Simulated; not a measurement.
Molecular dynamics of C2H3F2N3

Input:

```yaml
crystal:
  periodic: [false, false, false]
  atoms:
    - { symbol: "N", position_ang: [0.176337, -3.181323, -0.431058] }
    - { symbol: C, position_ang: [0.193103, -2.071822, 0.032907] }
    - { symbol: "N", position_ang: [0.334746, -0.775392, 0.55821] }
    - { symbol: C, position_ang: [-0.163294, 0.356308, -0.368845] }
    - { symbol: "N", position_ang: [-0.079658, 1.606997, 0.492773] }
    - { symbol: F, position_ang: [-1.484348, 0.173759, -0.77543] }
    - { symbol: F, position_ang: [0.64726, 0.356601, -1.507177] }
    - { symbol: H, position_ang: [-0.135716, -0.681468, 1.498831] }
    - { symbol: H, position_ang: [0.957717, 1.75999, 0.647987] }
    - { symbol: H, position_ang: [-0.362847, 2.40525, -0.145197] }
magnetization:
  spin_polarized: true
basis:
  gaussian: { orbitals: STO-3G }
hamiltonian:
  xc: b3lyp
  dispersion: d4
md:
  timestep: 0.5
  n_steps: 232
  ensemble: nve
  temperature: 400.0
  initial_velocities: maxwell_boltzmann
  seed: 617286
```

Run as:

```bash
$ dft run input.yaml --threads 1 --pin off --max-ram 2048MiB --backend cpu --events-out ev --progress --plain --runs-dir out
```

It starts from a relaxed structure.

Output, in part (step lines, the closing report, with atoms numbered from 0):

```
md step     0: t =     0.00 fs  T =   400.0 K  F+E_penalty+E_count = -11860.78228514 eV  E_kin = 0.413632 eV  conserved = -11860.36865314 eV  (27 SCF iters)
[... lines left out ...]
Total energy: -11860.50051382 eV, -435.8653545469 hartree
Atom 0 at     0.169743    -3.168560    -0.417793 Å, force    -0.075227    -2.674399    -1.108495 eV/Å
Atom 1 at     0.168192    -2.081282     0.038924 Å, force     0.181230     3.013399     1.394051 eV/Å
Atom 2 at     0.351656    -0.766035     0.564359 Å, force    -0.459800    -0.889877     0.663902 eV/Å
Atom 3 at    -0.150504     0.315370    -0.348123 Å, force     0.056687     1.613606    -1.211736 eV/Å
Atom 4 at    -0.053343     1.621425     0.539741 Å, force    -1.195860     0.082127    -1.901411 eV/Å
Atom 5 at    -1.482137     0.142633    -0.810971 Å, force     0.796226     0.162214     0.813943 eV/Å
Atom 6 at     0.620077     0.390331    -1.534680 Å, force    -0.089612    -0.189953     0.850047 eV/Å
Atom 7 at    -0.204697    -0.617651     1.469154 Å, force     0.462604    -0.445730    -0.317286 eV/Å
Atom 8 at     0.966386     1.813167     0.743835 Å, force     0.570809    -0.699680    -0.011717 eV/Å
Atom 9 at    -0.196461     2.331834    -0.264201 Å, force    -0.247056     0.028293     0.828701 eV/Å
Dipole moment:     0.036074     0.689156     0.163211 e Å
```

The steps, from the saved trajectory:

```
time (fs)  T (K)  potential energy less start (eV)  conserved less start (meV/atom)
        0    400                             0.000                             0.00
      3.5    194                             0.215                             0.15
        7    120                             0.291                             0.17
     10.5    165                             0.244                             0.16
       14    255                             0.151                             0.09
     17.5    244                             0.162                             0.10
       21    157                             0.252                             0.13
     24.5     83                             0.330                             0.21
       28    239                             0.167                             0.08
     31.5    236                             0.170                             0.11
       35    250                             0.156                             0.09
     38.5    138                             0.273                             0.19
       42    183                             0.226                             0.14
     45.5    296                             0.108                             0.08
       49    234                             0.172                             0.09
     52.5     70                             0.344                             0.20
       56    167                             0.243                             0.14
     59.5    190                             0.219                             0.16
       63    296                             0.108                             0.06
     66.5    224                             0.183                             0.13
       70    122                             0.289                             0.17
     73.5    147                             0.263                             0.16
       77    285                             0.120                             0.07
     80.5    245                             0.162                             0.13
       84    188                             0.220                             0.14
     87.5     95                             0.317                             0.20
       91    206                             0.202                             0.11
     94.5    234                             0.173                             0.11
       98    199                             0.209                             0.11
    101.5    159                             0.251                             0.17
      105    226                             0.182                             0.13
    108.5    240                             0.166                             0.12
      112    239                             0.168                             0.10
    115.5    139                             0.272                             0.17
```

All steps were run. The conserved energy stayed within 0.22 meV per atom of its start (net change 0.17 meV per atom), so the integration is sound. Over the second half the temperature averaged 0.51 of the 400 K drawn at the start: a run that starts near a minimum puts about half its kinetic energy into the potential. A run of 0.12 ps of so small a system gives no equilibrium averages. Limits of this set-up: minimal basis.

The same pairs are bonded in the first frame and the last. Pairs count as bonded within 1.25 times the sum of covalent radii (0.12 Å more for H–H).

Last frame:

```xyz
10
Properties=species:S:1:pos:R:3
N 0.170 -3.169 -0.418
C 0.168 -2.081 0.039
N 0.352 -0.766 0.564
C -0.150 0.315 -0.348
N -0.053 1.621 0.540
F -1.482 0.143 -0.811
F 0.620 0.390 -1.535
H -0.205 -0.618 1.469
H 0.966 1.813 0.744
H -0.197 2.332 -0.264
```

The run took 14 min on 1 thread of Arm Neoverse V2, with other jobs on the host, peak memory 0.14 GiB.
